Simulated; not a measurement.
All-electron atom: Cm XL in [Kr] 4d10 4f11. All-electron calculation, non-relativistic Kohn-Sham, LDA (Slater exchange, Perdew-Wang correlation), spin-unpolarised, spherical densities, point nucleus; relativity is left out, which matters for an element this heavy. Program: a radial shooting solver on a logarithmic mesh with Libxc functionals.

Radial electron density D(r) = 4 pi r^2 rho(r):

```
   r/bohr * D(r) (the largest magnitude, 178, reaches the edge; | marks zero)
 0.001967 |      *
 0.002501 |         *
 0.003179 |             *
 0.004074 |                  *
 0.005179 |                        *
 0.006584 |                              *
  0.00837 |                                   *
  0.01064 |                                     *
  0.01363 |                                     *
  0.01733 |                                   *
  0.02204 |                                   *
  0.02801 |                                       *
  0.03561 |                                                *
  0.04563 |                                                      *
  0.05801 |                                                    *
  0.07375 |                                               *
  0.09375 |                                                *
   0.1192 |                                                    *
   0.1515 |                                              *
   0.1942 |                                  *
   0.2468 |                                  *
   0.3138 |                                  *
   0.3989 |                     *
   0.5071 |      *
   0.6498 |*
    0.826 *
     1.05 *
```

D(r) has 4 maxima, at r = 0.0118, 0.0486, 0.121, 0.285 bohr, and minima at 0.0200, 0.0805, 0.219 bohr, inside which lie 1.90, 11.47, 31.45 electrons.

Cost: the run behind this needed 0.08 s of wall time on one thread (processor not recorded).
